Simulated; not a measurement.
Someone proposes this structure and relaxes it. [GaH3]+ (intended: bonds Ga1–H2, Ga1–H3, Ga1–H4), all coordinates scaled by 0.88.

```xyz
4

Ga     0.0000     0.0000     0.0000
H      0.5896    -0.3844     1.1858
H     -0.2761     1.3308    -0.2332
H     -0.3135    -0.9464    -0.9526
```
Charge +1, spin multiplicity 2.

Describe the outcome of relaxing it with frozen-core CCSD(T)/def2-TZVP, unrestricted as run.

After 8 energy evaluations the energy has fallen by 2.43 eV. The bonds Ga1–H2 and Ga1–H3 are there, but Ga1–H4 has stretched past 1.2 times the sum of covalent radii to a long, weak contact, leaving a nearly linear [GaH2]+ with a loosely held H atom. The end point (C2v): minimum.

Final geometry:
Bonds (Å): Ga1–H2 1.531, Ga1–H3 1.531, Ga1–H4 2.115; angles (°): H2–Ga1–H3 171.6, H2–Ga1–H4 94.2, H3–Ga1–H4 94.2.

At the end point <S²> of the reference = 0.75. Bonds are judged by distance (1.2 times the sum of covalent radii, 1.32 for bridging hydrogen, 1.5 where pieces are held stiffly; atoms across a flat four-ring of two O, N, S or halogen bridges, and doubly bridged s-block atoms, are not joined).
